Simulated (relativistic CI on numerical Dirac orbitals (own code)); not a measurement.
# Mt CVII: sensitivity of the levels to the model

Base calculation: Dirac-Coulomb-Breit CI, separate exchange-only KLI orbitals for each configuration, model QED, unscaled Slater integrals.

Configurations in the expansion (outside the closed core 1s2): 2s, 2p, 3s, 3p, 3d, 4s, 4p, 4d, 4f, 5s, 5p, 5d, 5f, 5g, 6s, 6p, 6d. Levels of other configurations are missing.

Variants: (1) QED terms removed; (2) Breit term removed. Shifts of the energy above 2s 2S_1/2, in eV, for the lowest level and the first level of each name with at least 55 % of one term (blank where a level changes its place among those of its configuration and J or its character, or is not in the variant):

```csv
Level,Base,Δ(1),Δ(2)
2s 2S_1/2,0.0,0.0,0.0
2p 2P°_1/2,322.3,+65.9,-73.5
2p 2P°_3/2,10367.3,+74.2,+25.8
3s 2S_1/2,29575.7,+70.0,+48.5
3p 2P°_1/2,29648.6,+89.9,+32.2
3p 2P°_3/2,32654.0,+90.8,+53.8
3d 2D_3/2,32659.2,+97.2,+65.3
3d 2D_5/2,33316.0,+96.2,+65.9
4s 2S_1/2,39412.8,+86.5,+59.2
4p 2P°_1/2,39440.0,+94.6,+53.1
4p 2P°_3/2,40683.2,+94.8,+60.9
4d 2D_3/2,40685.8,+97.4,+65.6
4f 2F°_5/2,40965.9,+97.8,+66.1
4d 2D_5/2,40966.5,+96.9,+66.0
```

At this charge energies of transitions that change n are usually good to better than 1 %, and those within a shell (Δn = 0) to a few per cent.

Ionisation energy from the two ground configurations alone: base 50925.9 eV; QED terms removed 51023.9 eV; Breit term removed 50992.2 eV.

Time and hardware: 3 timed runs behind this took 0.19 to 0.96 s of wall time each, on one thread (processor not recorded).
